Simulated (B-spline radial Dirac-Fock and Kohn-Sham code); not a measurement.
Elastic scattering of 15.4 keV electrons by atomic thorium

The computed values come from a radial B-spline solver: relativistic (Dirac) partial waves in the static field of the Dirac-Fock atom with Furness-McCarthy exchange, without polarisation or absorption potentials.

| θ (°) | dσ/dΩ (Å²/sr) | Sherman function |
| --- | --- | --- |
| 5 | 5.41 | 0.000 |
| 10 | 0.692 | 0.001 |
| 15 | 0.207 | 0.004 |
| 20 | 0.0872 | 0.004 |
| 25 | 0.0463 | -0.004 |
| 30 | 0.0280 | -0.016 |
| 35 | 0.0182 | -0.029 |
| 40 | 0.0125 | -0.033 |
| 45 | 0.00896 | -0.024 |
| 50 | 0.00663 | 0.001 |
| 55 | 0.00502 | 0.039 |
| 60 | 0.00388 | 0.087 |
| 65 | 0.00305 | 0.136 |
| 70 | 0.00243 | 0.176 |
| 75 | 0.00197 | 0.200 |
| 80 | 0.00163 | 0.196 |
| 85 | 0.00138 | 0.158 |
| 90 | 0.00121 | 0.086 |
| 95 | 0.00110 | -0.013 |
| 100 | 0.00104 | -0.122 |
| 105 | 0.00102 | -0.223 |
| 110 | 0.00104 | -0.301 |
| 115 | 0.00109 | -0.349 |
| 120 | 0.00116 | -0.369 |
| 125 | 0.00125 | -0.367 |
| 130 | 0.00135 | -0.349 |
| 135 | 0.00145 | -0.321 |
| 140 | 0.00155 | -0.287 |
| 145 | 0.00165 | -0.251 |
| 150 | 0.00175 | -0.214 |
| 155 | 0.00183 | -0.176 |
| 160 | 0.00190 | -0.140 |
| 165 | 0.00196 | -0.104 |
| 170 | 0.00200 | -0.069 |
| 175 | 0.00203 | -0.034 |

The total elastic cross section is 1.04 Å², the first transport cross section 0.0292 Å² and the second, weighted with (3/2) sin²θ, 0.0482 Å². The mean deflection is ⟨1 − cos θ⟩ = 0.0281, and 0.80 % of the collisions scatter beyond 90°.

On this grid of angles the cross section has a minimum near 105°.
